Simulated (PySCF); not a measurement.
Sn, triplet (all electrons, no relativity); R2SCAN/3-21G run with PySCF.

Starting point, a job that works:

Input for PySCF:
```python
from pyscf import gto, scf, dft

mol = gto.M(
    atom='''
Sn    0.00000000    0.00000000    0.00000000
''',
    basis='3-21g',
    spin=2,
    verbose=5,
)

mf = dft.UKS(mol)
mf.xc = 'r2scan'
mf.kernel()
```

It converges to -5998.64842 Eh.

Edit:
```diff
 ''',
-    basis='3-21g',
+    basis='3-221g',
     spin=2,
```

What happens when this is run?

The basis name is misspelt as 3-221g. The program stops before any SCF cycle: `pyscf.lib.exceptions.BasisNotFoundError: 3-221g`.

Edit:
```diff
     atom='''
+Sn    0.00000000    0.00000000    0.00000000
```

What does the program do after this edit?

The line of atom 1 was pasted twice. The program stops before any SCF cycle: `RuntimeError: Ill geometry`.

Edit:
```diff
 mf.xc = 'r2scan'
-mf.kernel()
+mf.kernel
+print('E =', mf.e_tot)
```

What does the program do after this edit?

mf.kernel was named but not called. No SCF is run; the script ends without an error and prints an energy of 0.

Edit:
```diff
 ''',
-    basis='3-21g',
+    basis='6-311g**',
     spin=2,
```

What happens when this is run?

6-311G** has no functions for one of the elements. The program stops before any SCF cycle: `pyscf.lib.exceptions.BasisNotFoundError: Basis set not found for Sn in 6-311g**`.
